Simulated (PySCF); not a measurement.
## Which determinant of AtBr lies lowest?

Unrestricted PBE0; At def2-SVP with ECP60, Br def2-SVP; scalar-relativistic core potentials (PySCF 2.14). Outer shells of the fragments: At 5d10 6s2 6p5; Br 3d10 4s2 4p5.

Followed along the bond (rough minima from three points):

```json
{"2Ms+1": "1", "unpaired": "none", "⟨S²⟩ at the start": "0.00", "R at minimum (Å)": "2.60", "Te (eV)": "0.00"}
{"2Ms+1": "3", "unpaired": "σ ↑, π ↑", "⟨S²⟩ at the start": "2.00", "R at minimum (Å)": "none in the scan", "Te (eV)": "≤ 1.26"}
```

Solutions found at the starting distance of 2.540 Å, counted from the lowest of them; the search is not exhaustive and high or unbound solutions are not listed, so other states can lie among these:

```tsv
2Ms+1	unpaired	term	E (eV)	⟨S²⟩	⟨Lz²⟩	μ (D)
1	none	¹Σ⁺	0.00	0.00	0.00	-1.47
3	σ ↑, π ↑	³Π	1.75	2.00	1.00	-1.36
1	σ ↑, π ↓	mixed	1.98	1.00	1.00	-1.30
3	π ↑↑	³Σ⁻	4.41	2.00	0.00	-0.89
1	π ↑↓	mixed	4.64	1.00	2.01	-0.80
3	σ ↑↑	³Σ⁺	4.86	2.00	0.00	0.74
1	none	mixed	5.35	0.00	2.00	-0.64
3	π ↑↑	mixed	5.99	2.00	2.01	1.26
```

A term symbol is given only where ⟨S²⟩ and ⟨Lz²⟩ are close to those of a pure state; real π, δ and φ orbitals otherwise mix terms. A positive dipole means At(−)Br(+).

These are scalar-relativistic numbers at best; spin–orbit coupling would shift them, the dissociation energy most. Counting both spins, an empty level lies below a filled one in some of these solutions, because spin and occupation are held.

Cost: the PySCF run behind this (2 atoms in its input) took 12 s of wall time on one thread of Arm Neoverse V2. The host was shared, so the time is rough.
